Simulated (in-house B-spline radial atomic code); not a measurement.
Orbital energies and mean radii along the 31-electron series, configuration 1s2 2s2 2p6 3s2 3p6 3d10 4s2 4p1/2(1). The effective charge is n√(-2ε), a non-relativistic measure. Computed with a radial B-spline atomic code at the basis-set limit: Dirac-Hartree-Fock, jj configuration that fills j = l - 1/2 first, finite nuclei.

```json
{"ion": "Pu63+", "Z": "94", "energy of 4p1/2 (Eh)": "-168.82", "mean radius of 4p1/2 (bohr)": "0.27177", "energy of 4s1/2 (Eh)": "-174.11", "mean radius of 4s1/2 (bohr)": "0.2774", "energy of 3s1/2 (Eh)": "-355.98", "mean radius of 3s1/2 (bohr)": "0.13975", "effective charge of 4p1/2": "73.5"}
{"ion": "Am64+", "Z": "95", "energy of 4p1/2 (Eh)": "-174.25", "mean radius of 4p1/2 (bohr)": "0.2673", "energy of 4s1/2 (Eh)": "-179.65", "mean radius of 4s1/2 (bohr)": "0.27297", "energy of 3s1/2 (Eh)": "-367.07", "mean radius of 3s1/2 (bohr)": "0.13753", "effective charge of 4p1/2": "74.673"}
{"ion": "Cm65+", "Z": "96", "energy of 4p1/2 (Eh)": "?", "mean radius of 4p1/2 (bohr)": "?", "energy of 4s1/2 (Eh)": "?", "mean radius of 4s1/2 (bohr)": "?", "energy of 3s1/2 (Eh)": "?", "mean radius of 3s1/2 (bohr)": "?", "effective charge of 4p1/2": "?"}
{"ion": "Bk66+", "Z": "97", "energy of 4p1/2 (Eh)": "-185.45", "mean radius of 4p1/2 (bohr)": "0.25867", "energy of 4s1/2 (Eh)": "-191.07", "mean radius of 4s1/2 (bohr)": "0.26438", "energy of 3s1/2 (Eh)": "-390.01", "mean radius of 3s1/2 (bohr)": "0.1332", "effective charge of 4p1/2": "77.035"}
{"ion": "Cf67+", "Z": "98", "energy of 4p1/2 (Eh)": "?", "mean radius of 4p1/2 (bohr)": "?", "energy of 4s1/2 (Eh)": "?", "mean radius of 4s1/2 (bohr)": "?", "energy of 3s1/2 (Eh)": "?", "mean radius of 3s1/2 (bohr)": "?", "effective charge of 4p1/2": "?"}
{"ion": "Es68+", "Z": "99", "energy of 4p1/2 (Eh)": "?", "mean radius of 4p1/2 (bohr)": "?", "energy of 4s1/2 (Eh)": "?", "mean radius of 4s1/2 (bohr)": "?", "energy of 3s1/2 (Eh)": "?", "mean radius of 3s1/2 (bohr)": "?", "effective charge of 4p1/2": "?"}
{"ion": "Fm69+", "Z": "100", "energy of 4p1/2 (Eh)": "-203.14", "mean radius of 4p1/2 (bohr)": "0.2464", "energy of 4s1/2 (Eh)": "-209.09", "mean radius of 4s1/2 (bohr)": "0.25218", "energy of 3s1/2 (Eh)": "-426.31", "mean radius of 3s1/2 (bohr)": "0.12699", "effective charge of 4p1/2": "80.625"}
{"ion": "Md70+", "Z": "101", "energy of 4p1/2 (Eh)": "-209.28", "mean radius of 4p1/2 (bohr)": "0.24248", "energy of 4s1/2 (Eh)": "-215.35", "mean radius of 4s1/2 (bohr)": "0.24828", "energy of 3s1/2 (Eh)": "-438.95", "mean radius of 3s1/2 (bohr)": "0.125", "effective charge of 4p1/2": "81.835"}
{"ion": "No71+", "Z": "102", "energy of 4p1/2 (Eh)": "-215.55", "mean radius of 4p1/2 (bohr)": "0.23863", "energy of 4s1/2 (Eh)": "-221.73", "mean radius of 4s1/2 (bohr)": "0.24445", "energy of 3s1/2 (Eh)": "-451.88", "mean radius of 3s1/2 (bohr)": "0.12304", "effective charge of 4p1/2": "83.052"}
{"ion": "Lr72+", "Z": "103", "energy of 4p1/2 (Eh)": "-221.96", "mean radius of 4p1/2 (bohr)": "0.23486", "energy of 4s1/2 (Eh)": "-228.24", "mean radius of 4s1/2 (bohr)": "0.2407", "energy of 3s1/2 (Eh)": "-465.09", "mean radius of 3s1/2 (bohr)": "0.12111", "effective charge of 4p1/2": "84.277"}
{"ion": "Rf73+", "Z": "104", "energy of 4p1/2 (Eh)": "-228.49", "mean radius of 4p1/2 (bohr)": "0.23115", "energy of 4s1/2 (Eh)": "-234.89", "mean radius of 4s1/2 (bohr)": "0.23702", "energy of 3s1/2 (Eh)": "-478.61", "mean radius of 3s1/2 (bohr)": "0.11921", "effective charge of 4p1/2": "85.509"}
```

Problem. Fill in the row of Cm65+.

Solution. energy of 4p1/2 (Eh): -179.79; mean radius of 4p1/2 (bohr): 0.26294; energy of 4s1/2 (Eh): -185.31; mean radius of 4s1/2 (bohr): 0.26863; energy of 3s1/2 (Eh): -378.42; mean radius of 3s1/2 (bohr): 0.13534; effective charge of 4p1/2: 75.851.

Problem. Fill in the row of Cf67+.

Solution. energy of 4p1/2 (Eh): -191.22; mean radius of 4p1/2 (bohr): 0.2545; energy of 4s1/2 (Eh): -196.96; mean radius of 4s1/2 (bohr): 0.26023; energy of 3s1/2 (Eh): -401.84; mean radius of 3s1/2 (bohr): 0.13109; effective charge of 4p1/2: 78.225.

Problem. Fill in the row of Es68+.

Solution. energy of 4p1/2 (Eh): -197.12; mean radius of 4p1/2 (bohr): 0.25041; energy of 4s1/2 (Eh): -202.96; mean radius of 4s1/2 (bohr): 0.25616; energy of 3s1/2 (Eh): -413.95; mean radius of 3s1/2 (bohr): 0.12902; effective charge of 4p1/2: 79.422.

Problem. How does the screening of 4p1/2 change?

Solution. Z less the effective charge goes from 20.50 at Z = 94 to 18.49 at Z = 104; as the effective charge is taken from the energy by the non-relativistic formula, relativistic binding enters this too.

Cost: 11 timed runs behind this took 0.3 to 0.52 s of wall time each (median 0.45 s), on one thread (processor not recorded).
